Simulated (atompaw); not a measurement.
**Building the PAW (atompaw) potential for F (Z = 9) (LDA (PW92), non-relativistic).**

atompaw 4.2.0.5 was run on this input:

```
F 9
LDA-PW loggrid 1500 logderivrange -5 5 251
2 2 0 0 0 0
2 1 4.5
0 0 0
c
v
v
1
1.55 1.40 1.20 0.90
y
-1.05
n
y
-1
n
custom polynom2 7 10 vanderbiltortho besselshape
2 -0.5 troulliermartins
0.65
0.65
1.55
1.55
PWSCFOUT
UPFDX 0.0125d0 UPFXMIN -7.d0 UPFZMESH 9.d0
END
```

Command:

```bash
atompaw < F.input > F.log
```

The program printed (summary file):

```
[... start of the log left out ...]
   2  1      4.5000000E+00 -1.4266665E+00

 Total energy
   Total                    :     -197.63207111128750
   Valence                  :      -57.32310454655001

 PAW parameters:
       lmax =            1
         rc =    1.5509245796121587
        irc =          984
   rc_shape =    1.4041948012718644
    rc_vloc =    1.2050833780413361
    rc_core =   0.90119107382328778
   Vloc: Norm-conserving Troullier-Martins with l= 2;e=  -5.0000E-01
   Projector type: improved polynomial pseudization + Vanderbilt ortho.
   Bessel compensation charge shape zeroed at   1.4042E+00

 Number of basis functions     4
 No.   n  nodes  l      Energy         Cp coeff         Occ
  1    2    1    0   -0.2781647E+01 -0.1006126E+03  0.2000000E+01
  2  999    2    0   -0.1050000E+01 -0.5865736E+01  0.0000000E+00
  3    2    0    1   -0.1426666E+01 -0.1144412E+03  0.4500000E+01
  4  999    1    1   -0.1000000E+01 -0.1263053E+02  0.0000000E+00

 Eigenvalues of overlap operator (in the basis of projectors):
    1       -5.40626328E+06
    2        1.81740016E-01
    3        3.74948206E-01
    4        6.91172737E+03

The overlap operator has at least one negative eigenvalue!
It might be not positive definite...
Program is stopping.
This probably means that your projectors are too similar
or that your PAW basis is incomplete.
Advice: try to change your input parameters (f.i. : reference energies).
```

The run stopped because the overlap operator built from these waves and projectors is not positive definite.

The run took about 0.14 s on one core of a shared server CPU.
